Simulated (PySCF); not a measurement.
NICS in rings of unrelated molecules.

NICS is the negative of the GIAO shielding at a point without a nucleus: at the ring centre (0) and 1 Å above and below it (1); zz is the component along the ring normal. Level: GIAO PBE0/pcSseg-1 (PySCF, non-relativistic, gas phase) on the GFN2-xTB geometries, one conformer each. Atom numbers follow the mapped SMILES.

Question: Order these rings by mean NICS(1)zz, lowest (most negative) first (ppm).
A. ring C4–C5–C6–P7–C8–C9 in `[CH3:1][CH:2]([CH3:3])[c:4]1[cH:5][cH:6][p:7][cH:8][cH:9]1`
B. ring C4–O5–C6–C7 in `[CH2:1]=[CH:2][CH2:3][C@@H:4]1[O:5][CH2:6][C@H:7]1[O:8][CH:9]([F:10])[F:11]`
C. ring C7–C8–C9 in `[CH3:1][C:2]#[C:3][Si@@H:4]([Cl:5])[CH2:6][CH:7]1[CH2:8][CH2:9]1`
D. ring C5–C6–C7–C8 in `[Cl:1][C:2]([Cl:3])([Cl:4])[C:5]1=[CH:6][CH2:7][CH2:8]1`
E. ring C2–C3–C4–C5–C6–C7 in `[CH3:1][c:2]1[cH:3][cH:4][cH:5][cH:6][cH:7]1`
F. ring C3–C4–C5–C6–N7 in `[CH2:1]=[CH:2][C@H:3]1[CH2:4][CH2:5][CH2:6][NH2+:7]1` (charge +1)
G. ring C5–C10–O11 in `[F:1][CH:2]([F:3])[O:4][C@@:5]12[CH2:6][CH2:7][CH2:8][CH2:9][C@@H:10]1[O:11]2`

Answer: E (-28.8), A (-26.3), C (-21.8), G (-20.5), F (-4.2), D (-0.5), B (3.8).

```
                    SMILES                                                    ring  NICS(0)  NICS(1)  NICS(1)zz  HOMA  rms pucker (Å)  ring atoms with four or more neighbours
                 Cc1ccccc1        6-membered carbocycle; formal bonds all aromatic     -8.6    -11.3      -28.8  1.00            0.00                                        0
             CC(C)c1ccpcc1       6-membered ring with P; formal bonds all aromatic     -7.4    -10.6      -26.3  0.94            0.00                                        0
     CC#C[Si@@H](Cl)CC1CC1          3-membered carbocycle; formal bonds all single    -44.1     -8.5      -21.8     –            0.00                                        3
FC(F)O[C@@]12CCCC[C@@H]1O2         3-membered ring with O; formal bonds all single    -44.9     -6.3      -20.5     –            0.00                                        2
       C=C[C@H]1CCC[NH2+]1         5-membered ring with N; formal bonds all single     -7.1     -4.0       -4.2     –            0.18                                        5
        ClC(Cl)(Cl)C1=CCC1  4-membered carbocycle; formal bonds 1 double, 3 single     -2.1     -2.6       -0.5     –            0.00                                        2
 C=CC[C@@H]1OC[C@H]1OC(F)F         4-membered ring with O; formal bonds all single     -0.6      0.8        3.8     –            0.04                                        3
```

NICS(0) gives another order. The isotropic NICS(1) gives the same order. HOMA uses Krygowski's 1993 parameters; it is left out where a ring has a four-coordinate atom, a triple bond, no multiple bond or a kind of bond without parameters. NICS(1) and NICS(1)zz are means over the two faces.

Cost: 7 timed runs behind this (PBE0/pcSseg-1 NMR shielding; inputs of 13 to 21 atoms) took 16 s to 2.3 min of wall time each (median 65 s), on one thread of Arm Neoverse V2 or Intel Xeon Platinum 8259CL (where recorded). Some hosts were shared with other jobs, which can slow a run.
